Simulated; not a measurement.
Reactions of C$_{2}$H$_{8}$BNO (`CBOCN`).

Gas-phase electronic energies from the program, PBE0-D4/def2-TZVP geometries. CCSD(T)/CBS adds triple-zeta CCSD(T) − MP2 to the extrapolated MP2 energy (def2 sets, frozen cores). This one scheme is used for every species. DFT in def2-TZVPP. Open shells (•) are unrestricted, without spin–orbit coupling. For Ge outer-core shells are correlated without core-valence functions, which leaves a few kJ/mol of doubt a bond. Scalar relativity is left out up to krypton. One conformer a species, not always the lowest.

```tsv
reaction	PBE0-D4 (kJ/mol)	CCSD(T)/CBS(def2) (kJ/mol)
`CBOCN` → `CBNCO`	-11	-8
`CBOCN` + `COCO` → `CBOC` + `NCOCO`	7	8
`CBOCN` + NH₃ → `NBOCN` + CH₄	-111	-109
`CBOCN` + `O=CC(O)F` → `CBC(O)F` + `NCOC=O`	92	101
`CBOCN` + `B1CN1` → `NCC1BN1` + `CBO`	-37	-39
`CBOCN` → `[CH2]N`• + `CB[O]`•	319	349
`CBOCN` + `[SH][GeH3]` → `NC[S][GeH3]` + `CBO`	-27	-28
`CBOCN` + `C[SiH2]NCO` → `CBN[SiH2]C` + `NCOCO`	12	13
```

Largest T1 diagnostic: 0.032, for `CB[O]`•, so its coupled-cluster energy is less sure.

Wall times of runs on species here: CCSD(T)/def2-TZVPP single point (20 runs), 0.55 s to 13 min each. They ran on 2 to 4 threads of various AMD EPYC, Arm Neoverse and Intel Xeon processors (where recorded), plus one NVIDIA H100 GPU for one of the runs. Some shared hosts and GPUs; development build.
